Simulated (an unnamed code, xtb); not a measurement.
One start, two levels: [ZrFCl2]+, start shape: trigonal planar.

```xyz
4

Zr    -0.0062     0.0870    -0.0799
F     -0.1350     1.8814    -1.7269
Cl    -2.3243    -0.5497     1.5639
Cl     2.4655    -1.4187     0.2428
```
Charge +1, spin multiplicity 1.

With GFN2-xTB in xtb 6.7.1 the first stationary point (first-order saddle, 113i cm⁻¹; C2v, trigonal planar) lies 4.00 eV below the start; after following the imaginary mode down by a further 0.51 eV, the intended bonds are there, in a shape that is pyramidal, angles summing to 293°; point group Cs.

Q: What does PBE0-D3(BJ)/def2-TZVP with def2 ECPs, restricted (unnamed code) give from the same start?

A: The same connectivity: the first stationary point (first-order saddle, 88i cm⁻¹; C2v, trigonal planar, probably held by the symmetry of the start) lies 7.04 eV below the start; after following the imaginary mode down by a further 0.148 eV, the intended bonds are there, in a shape that is pyramidal, angles summing to 327°; point group Cs.
Bonds (Å): Zr1–F2 1.836, Zr1–Cl3 2.253, Zr1–Cl4 2.253; angles (°): F2–Zr1–Cl3 109.2, F2–Zr1–Cl4 109.2, Cl3–Zr1–Cl4 108.9.  Bonds are judged by distance (1.2 times the sum of covalent radii, 1.32 for bridging hydrogen, 1.5 where pieces are held stiffly; atoms across a flat four-ring of two O, N, S or halogen bridges, and doubly bridged s-block atoms, are not joined).
